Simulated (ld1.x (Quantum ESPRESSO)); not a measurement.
**Pseudopotential generation for terbium: ultrasoft, LDA (PZ), scalar-relativistic.**

Tb (Z = 65), ultrasoft, made with ld1.x (Quantum ESPRESSO) 7.5 (LDA (PZ), scalar-relativistic). Core [Kr] 4d10, reference 4f8 5s2 5p6 5d1 6s2 6p0. Waves: 5s (bound): rcut 1.70, rcutus 1.85 bohr; 6s (bound): rcut 1.70, rcutus 1.85 bohr; 5p (bound): rcut 2.55, rcutus 2.70 bohr; 6p (bound, empty): rcut 2.55, rcutus 2.70 bohr; 5d (bound): rcut 2.70, rcutus 3.15 bohr; 5d channel at 4.1 Ry: rcut 2.70, rcutus 3.15 bohr; 4f (bound): rcut 0.75, rcutus 0.95 bohr; 4f channel at 0.2 Ry: rcut 0.75, rcutus 0.95 bohr. Local part: all-electron potential smoothed inside 1.80 bohr (lloc = -1). Core correction: Bessel-smoothed model core inside 0.80 bohr. Augmentation charge: built from norm-conserving waves at rcut, not smoothed further.

(1) Is the overlap operator S = 1 + Σ q|β⟩⟨β| positive definite (Bessel basis up to 400 Ry)?

Answers

(1) No: its lowest eigenvalue is -0.438, in the p channel, so the generalised eigenproblem breaks down once the basis is large enough.

Test run stopped at test 1 of 9 (negative norm?).

A Bessel basis up to 400 Ry misses an occupied level by 0.55 Ry, so cutoffs and ghosts were not judged. Its overlap operator is not positive definite in a basis up to 400 Ry (lowest eigenvalue p -0.44), so the file is unfit for use: the generalised eigenproblem breaks down once the basis is large enough, and its test numbers describe a broken file. The potential misses its own reference levels by up to 1.1 eV, so it is not fit for use.

Cost: the calculation behind this needed 1.4 s of wall time on one thread (processor not recorded).
